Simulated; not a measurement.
Reaction (cleavage of the B–Si bond): `FB[Si](Cl)(Cl)Cl` + `N[CH2][SnH3]` → `FBN[CH2][SnH3]` + `Cl[SiH](Cl)Cl`

Program: an electronic-structure code. Geometries: PBE0-D4/def2-TZVP. ΔE: electronic, gas phase. CBS: MP2 limit from def2 TZ/QZ plus the TZ coupled-cluster correction, frozen cores. This one scheme is used for every species. Functionals use def2-TZVPP. Elements past krypton have def2 core potentials. For Sn outer-core shells are correlated without core-valence functions, which leaves a few kJ/mol of doubt a bond. One conformer a species, not always the lowest.

CCSD(T)/CBS gives -1.77 eV.

Another level gave -1.77 eV. Which?
A. CAM-B3LYP-D4/def2-TZVPP
B. ωB97X-V/def2-TZVPP
C. CCSD(T)/def2-TZVPP
D. revPBE-D4/def2-TZVPP

C. CCSD(T)/def2-TZVPP -1.77, CAM-B3LYP-D4 -1.82, revPBE-D4 -1.62, ωB97X-V -1.73 eV.

What do rigid-rotor, harmonic-oscillator terms from PBE0-D4/def2-TZVP frequencies (298.15 K, 1 bar) make of the CCSD(T)/CBS value? (Best estimate.)

The program gave: ΔZPE = 0.00 eV, ΔH = -1.80 eV, ΔS = -25 J/(mol·K), ΔG = -1.72 eV. Modes under 50 cm⁻¹ make the entropy rough.

Largest T1 diagnostic among the species: 0.013.

From PBE to PBE0 (25 % exact exchange), in def2-TZVPP and without D4, ΔE moves by −0.05 eV. At CCSD(T), def2-SVP lies −0.15 eV from the extrapolated value and def2-TZVPP −0.00 eV.

CCSD(T)/CBS has its own doubt, a few kJ/mol and more with outer-core shells, so smaller differences from it don't rank the levels.

Wall-clock times of runs on species here (5 to 12 atoms): revPBE-D4/def2-TZVPP single point (4 runs), 0.9 to 2.5 s each; CAM-B3LYP-D4/def2-TZVPP single point (4 runs), 1.6 to 4.4 s each; wB97X-V/def2-TZVPP single point (4 runs), 3.7 to 17 s each; CCSD(T)/def2-TZVPP single point (4 runs), 17 s to 12 min each. They ran on 2 to 4 threads of Arm Neoverse N1 or Arm Neoverse V2 (where recorded). Some hosts were shared with other jobs. The program was a development build.
